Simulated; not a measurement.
Ligand exchange: CH8O3Si2 + CH2O2 → CH8O4Si2 + H2CO

Species: CH8O3Si2 `CO[SiH](O)[SiH2]O`, singlet; CH2O2 (formic acid) `O=CO`, singlet; CH8O4Si2 `CO[SiH](O)[SiH](O)O`, singlet; H2CO (formaldehyde) `C=O`, singlet. The partners trade H for OH: Si–H and C–OH bonds give way to Si–OH and C–H.

Shapes, held fixed at every level: PBE0-D4/def2-TZVP. Flexible molecules stand in one conformer, not always the lowest. Programs: an electronic-structure code. Electronic energies: no zero-point or thermal term.

Problem. Estimate ΔE of this reaction.

Solution. The highest level, CCSD(T)/CBS estimate, gives ΔE = -71.1 kJ/mol; the levels span -71.1 to -45.5. The column of differences is taken from that level and isn't an error. No measured value is set beside it here. The CBS estimate extrapolates MP2 from def2-TZVPP and def2-QZVPP and adds CCSD(T) − MP2 in the triple-zeta set, cores frozen.

```csv
level,kind,ΔE (kJ/mol),less CCSD(T)/CBS estimate
HF/def2-TZVPP,Hartree–Fock,-67.5,+3.6
PBE-D4/def2-TZVPP,GGA,-45.5,+25.6
PBE0-D4/def2-TZVPP,global hybrid,-51.3,+19.8
wB97X-V/def2-TZVPP,range-separated hybrid,-57.6,+13.5
B2PLYP/def2-TZVPP,double hybrid,-62.8,+8.3
MP2/def2-TZVPP,perturbation theory,-68.4,+2.7
CCSD(T)/CBS estimate,coupled cluster or CI,-71.1,0.0
```

Timing: 22 of the runs behind this (inputs of 4 to 15 atoms) needed 0.35 to 51 s of wall time each (median 2.6 s), on 2 threads of AMD EPYC or AMD EPYC 7R13 (where recorded), plus one NVIDIA H100 GPU for 10 of the runs. Some hosts and some GPUs were shared, and the program was a development build.
